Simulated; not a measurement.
Relaxation of Si(Vi)(OMe)3 (multiplicity 3). Method: PBE0/def2-SVP, unrestricted as run.

Input:
```yaml
crystal:
  periodic: [false, false, false]
  atoms:
    - { symbol: C, position_ang: [0.7496, -1.9447, -1.9415] }
    - { symbol: C, position_ang: [0.012, -0.8806, -1.6648] }
    - { symbol: Si, position_ang: [-0.1307, -0.0926, 0.0076] }
    - { symbol: O, position_ang: [0.1602, 1.5324, -0.0899] }
    - { symbol: C, position_ang: [1.2805, 2.1594, -0.5361] }
    - { symbol: O, position_ang: [0.8961, -0.8796, 0.9538] }
    - { symbol: C, position_ang: [1.0923, -0.8252, 2.3106] }
    - { symbol: O, position_ang: [-1.5638, -0.2324, 0.6911] }
    - { symbol: C, position_ang: [-2.8333, 0.3868, 0.2673] }
    - { symbol: H, position_ang: [1.3405, -2.4738, -1.1653] }
    - { symbol: H, position_ang: [0.8263, -2.3845, -2.9306] }
    - { symbol: H, position_ang: [-0.5191, -0.4709, -2.5189] }
    - { symbol: H, position_ang: [1.1516, 3.2215, -0.4198] }
    - { symbol: H, position_ang: [2.1624, 1.8252, 0.0459] }
    - { symbol: H, position_ang: [1.4725, 1.9566, -1.6096] }
    - { symbol: H, position_ang: [0.1821, -1.2575, 2.8437] }
    - { symbol: H, position_ang: [1.2083, 0.2181, 2.6332] }
    - { symbol: H, position_ang: [1.9493, -1.3896, 2.5599] }
    - { symbol: H, position_ang: [-2.7334, 1.4182, 0.274] }
    - { symbol: H, position_ang: [-3.6145, 0.0728, 0.9734] }
    - { symbol: H, position_ang: [-3.0889, 0.0405, -0.6839] }
basis:
  gaussian: { orbitals: def2-SVP }
hamiltonian:
  xc: pbe0
magnetization:
  spin_polarized: true
  initial_magnetization: 2
relax:
  f_tol: 0.004
  max_steps: 150
  escape_saddle: false
```

Output:

```
[...]
integrals: 0.27 GiB planned
2073 factors; integrals over basis functions are off by at most 1.0e-3 eV
mean field: 2.20 GiB planned
mean field -19371.70866286 eV, -711.8971627444 hartree, gradient 2.3e-5 eV, S^2 2.005004; 0 other end points of the search recorded, 0 dependent functions left out
the calculation of the forces begins
reference -19371.70870081 eV, -711.8971641391 hartree; 41, 39 occupied and 149, 151 virtual orbitals, 2073 factors
relax step  28: F+E_penalty+E_count = -19371.70866286 eV  Δ(F+E_penalty+E_count) = -1.487e-4 eV  max|allowed force component| = 8.156e-3 eV/Å  Δτ_max = 0.0116 Å  (28 SCF iters, accepted)
these checks for a lower state are left out or cut short: starts, cluster_reference, orbital_swaps, neighbouring_geometries, increment
integrals: 0.27 GiB planned
2073 factors; integrals over basis functions are off by at most 1.0e-3 eV
mean field: 2.20 GiB planned
mean field -19371.70873124 eV, -711.8971652572 hartree, gradient 9.1e-6 eV, S^2 2.005009; 0 other end points of the search recorded, 0 dependent functions left out
the calculation of the forces begins
reference -19371.70876917 eV, -711.8971666514 hartree; 41, 39 occupied and 149, 151 virtual orbitals, 2073 factors
relax step  29: F+E_penalty+E_count = -19371.70873124 eV  Δ(F+E_penalty+E_count) = -6.838e-5 eV  max|allowed force component| = 6.564e-3 eV/Å  Δτ_max = 0.0178 Å  (27 SCF iters, accepted)
these checks for a lower state are left out or cut short: starts, cluster_reference, orbital_swaps, neighbouring_geometries, increment
integrals: 0.27 GiB planned
2073 factors; integrals over basis functions are off by at most 1.0e-3 eV
mean field: 2.20 GiB planned
mean field -19371.70879061 eV, -711.8971674391 hartree, gradient 1.8e-5 eV, S^2 2.005015; 0 other end points of the search recorded, 0 dependent functions left out
the calculation of the forces begins
reference -19371.70882852 eV, -711.8971688323 hartree; 41, 39 occupied and 149, 151 virtual orbitals, 2073 factors
relax step  30: F+E_penalty+E_count = -19371.70879061 eV  Δ(F+E_penalty+E_count) = -5.937e-5 eV  max|allowed force component| = 1.325e-2 eV/Å  Δτ_max = 0.0300 Å  (33 SCF iters, accepted)
these checks for a lower state are left out or cut short: starts, cluster_reference, orbital_swaps, neighbouring_geometries, increment
integrals: 0.27 GiB planned
2073 factors; integrals over basis functions are off by at most 1.0e-3 eV
mean field: 2.20 GiB planned
mean field evaluation 224: about -19371.7085 eV, gradient 2.0e-1 eV
mean field -19371.70881629 eV, -711.8971683829 hartree, gradient 1.7e-5 eV, S^2 2.005014; 0 other end points of the search recorded, 0 dependent functions left out
the calculation of the forces begins
reference -19371.70885420 eV, -711.8971697758 hartree; 41, 39 occupied and 149, 151 virtual orbitals, 2073 factors
relax step  31: F+E_penalty+E_count = -19371.70881629 eV  Δ(F+E_penalty+E_count) = -2.568e-5 eV  max|allowed force component| = 7.316e-3 eV/Å  Δτ_max = 0.0070 Å  (26 SCF iters, accepted)
these checks for a lower state are left out or cut short: starts, cluster_reference, orbital_swaps, neighbouring_geometries, increment
integrals: 0.27 GiB planned
2073 factors; integrals over basis functions are off by at most 1.0e-3 eV
mean field: 2.20 GiB planned
mean field -19371.70883572 eV, -711.8971690968 hartree, gradient 8.9e-6 eV, S^2 2.005013; 0 other end points of the search recorded, 0 dependent functions left out
the calculation of the forces begins
reference -19371.70887361 eV, -711.8971704893 hartree; 41, 39 occupied and 149, 151 virtual orbitals, 2073 factors
relax step  32: F+E_penalty+E_count = -19371.70883572 eV  Δ(F+E_penalty+E_count) = -1.943e-5 eV  max|allowed force component| = 1.955e-3 eV/Å  Δτ_max = 0.0101 Å  (27 SCF iters, accepted)
these checks for a lower state are left out or cut short: starts, cluster_reference, orbital_swaps, neighbouring_geometries, increment
integrals: 0.27 GiB planned
2073 factors; integrals over basis functions are off by at most 1.0e-3 eV
mean field: 2.20 GiB planned
mean field -19371.70884072 eV, -711.8971692807 hartree, gradient 2.0e-5 eV, S^2 2.005012; 0 other end points of the search recorded, 0 dependent functions left out
the calculation of the forces begins
reference -19371.70887861 eV, -711.8971706730 hartree; 41, 39 occupied and 149, 151 virtual orbitals, 2073 factors
relax step  33: F+E_penalty+E_count = -19371.70884072 eV  Δ(F+E_penalty+E_count) = -5.003e-6 eV  max|allowed force component| = 3.645e-3 eV/Å  Δτ_max = 0.0049 Å  (25 SCF iters, accepted)
these checks for a lower state are left out or cut short: starts, cluster_reference, orbital_swaps, neighbouring_geometries, increment
integrals: 0.27 GiB planned
2073 factors; integrals over basis functions are off by at most 1.0e-3 eV
mean field: 2.20 GiB planned
mean field -19371.70883040 eV, -711.8971689015 hartree, gradient 1.7e-5 eV, S^2 2.005011; 0 other end points of the search recorded, 0 dependent functions left out
the calculation of the forces begins
reference -19371.70886828 eV, -711.8971702935 hartree; 41, 39 occupied and 149, 151 virtual orbitals, 2073 factors
relax step  34: F+E_penalty+E_count = -19371.70883040 eV  Δ(F+E_penalty+E_count) = +1.032e-5 eV  max|allowed force component| = 8.538e-3 eV/Å  Δτ_max = 0.0117 Å  (26 SCF iters, rejected (line search))
these checks for a lower state are left out or cut short: starts, cluster_reference, orbital_swaps, neighbouring_geometries, increment
integrals: 0.27 GiB planned
2073 factors; integrals over basis functions are off by at most 1.0e-3 eV
mean field: 2.20 GiB planned
mean field -19371.70884840 eV, -711.8971695629 hartree, gradient 1.8e-5 eV, S^2 2.005012; 0 other end points of the search recorded, 0 dependent functions left out
the calculation of the forces begins
reference -19371.70888629 eV, -711.8971709552 hartree; 41, 39 occupied and 149, 151 virtual orbitals, 2073 factors
relax step  35: F+E_penalty+E_count = -19371.70884840 eV  Δ(F+E_penalty+E_count) = -7.680e-6 eV  max|allowed force component| = 1.972e-3 eV/Å  Δτ_max = 0.0057 Å  (25 SCF iters, accepted)
integrals: 0.27 GiB planned
2073 factors; integrals over basis functions are off by at most 1.0e-3 eV
mean field: 2.20 GiB planned
mean field evaluation 256: about -19356.0095 eV, gradient 6.3e1 eV
mean field -19371.70884840 eV, -711.8971695629 hartree, gradient 1.8e-5 eV, S^2 2.005012; 1 other end points of the search recorded, 0 dependent functions left out
the calculation of the forces begins
reference -19371.70888629 eV, -711.8971709552 hartree; 41, 39 occupied and 149, 151 virtual orbitals, 2073 factors
Total energy: -19371.70888629 eV, -711.8971709552 hartree
Atom 0 at     0.663979    -2.166992    -1.987431 Å, force    -0.000184    -0.001537     0.000405 eV/Å
Atom 1 at     0.195420    -0.821866    -1.734696 Å, force    -0.001972     0.001628     0.001376 eV/Å
Atom 2 at    -0.042273    -0.103729    -0.047176 Å, force     0.000932     0.000358    -0.001781 eV/Å
Atom 3 at     0.062466     1.551459    -0.110419 Å, force     0.000275     0.000878     0.000236 eV/Å
Atom 4 at     1.133328     2.289469    -0.626544 Å, force     0.000357     0.000378     0.000003 eV/Å
Atom 5 at     1.083707    -0.805658     0.928226 Å, force    -0.000281     0.000179    -0.000747 eV/Å
Atom 6 at     1.086853    -0.774939     2.330907 Å, force     0.000204     0.000048     0.001560 eV/Å
Atom 7 at    -1.512711    -0.400536     0.644065 Å, force    -0.000203    -0.001672     0.000033 eV/Å
Atom 8 at    -2.715274     0.272464     0.397093 Å, force    -0.000911     0.000986     0.000107 eV/Å
Atom 9 at    -0.024526    -3.020695    -1.995001 Å, force    -0.000565    -0.000305     0.000177 eV/Å
Atom 10 at     1.734146    -2.392874    -2.062518 Å, force     0.001496     0.000209    -0.000430 eV/Å
Atom 11 at    -0.076501    -0.188778    -2.597422 Å, force     0.000337     0.000214     0.000169 eV/Å
Atom 12 at     0.868993     3.358286    -0.614002 Å, force     0.000290    -0.000537     0.000059 eV/Å
Atom 13 at     2.051275     2.157869    -0.026384 Å, force    -0.000107    -0.000226    -0.000376 eV/Å
Atom 14 at     1.370577     2.010874    -1.669961 Å, force    -0.000488    -0.000102     0.000414 eV/Å
Atom 15 at     0.078862    -0.946699     2.744419 Å, force    -0.000304    -0.000166    -0.000265 eV/Å
Atom 16 at     1.457045     0.192388     2.714419 Å, force     0.000008     0.000551    -0.000152 eV/Å
Atom 17 at     1.756233    -1.566911     2.700667 Å, force     0.000293    -0.000423    -0.000229 eV/Å
Atom 18 at    -2.568528     1.363886     0.329551 Å, force    -0.000064    -0.000140    -0.000072 eV/Å
Atom 19 at    -3.414494     0.065629     1.222321 Å, force     0.000487    -0.000264     0.000001 eV/Å
Atom 20 at    -3.188576    -0.072547    -0.540016 Å, force     0.000397    -0.000057    -0.000488 eV/Å
Dipole moment:     0.004275     0.190549    -0.085100 e Å
```

Vibrations at the relaxed geometry, end of the output:

```
Atom 15 at     0.078862    -0.946699     2.744419 Å, force    -0.000263    -0.000282     0.000103 eV/Å
Atom 16 at     1.457045     0.192388     2.714419 Å, force     0.000100     0.000405    -0.000069 eV/Å
Atom 17 at     1.756233    -1.566911     2.700667 Å, force     0.000284    -0.000413    -0.000255 eV/Å
Atom 18 at    -2.568528     1.363886     0.329551 Å, force    -0.000313     0.000013     0.000028 eV/Å
Atom 19 at    -3.414494     0.065629     1.222321 Å, force     0.000499    -0.000268    -0.000015 eV/Å
Atom 20 at    -3.188576    -0.072547    -0.540016 Å, force     0.000334    -0.000135    -0.000454 eV/Å
Dipole moment:     0.004272     0.190564    -0.085093 e Å
Vibrations: 34.93 53.15 56.79 65.56 66.29 83.60 88.08 103.81 135.90 152.28 195.49 215.63 295.59 327.09 372.30 393.62 422.53 442.47 627.84 669.59 788.76 826.41 851.74 905.13 1101.04 1171.99 1174.47 1179.43 1181.45 1182.01 1183.69 1222.72 1224.75 1234.91 1248.97 1398.68 1466.36 1469.69 1472.89 1476.02 1477.34 1478.44 1479.10 1480.50 1481.36 3015.20 3022.29 3027.30 3085.51 3093.64 3106.91 3112.94 3128.80 3134.03 3135.96 3140.56 3230.48 cm⁻¹, zero-point energy 4.537450 eV
```

Outcome: the intended bonds are there, in a shape that is tetrahedral; minimum. At this level the state lies 242.4 kJ/mol above the end found at multiplicity 1. <S²> = 2.01. Bonds are judged by distance (1.2 times the sum of covalent radii, 1.32 for bridging hydrogen, 1.5 where pieces are held stiffly; atoms across a flat four-ring of two O, N, S or halogen bridges, and doubly bridged s-block atoms, are not joined).
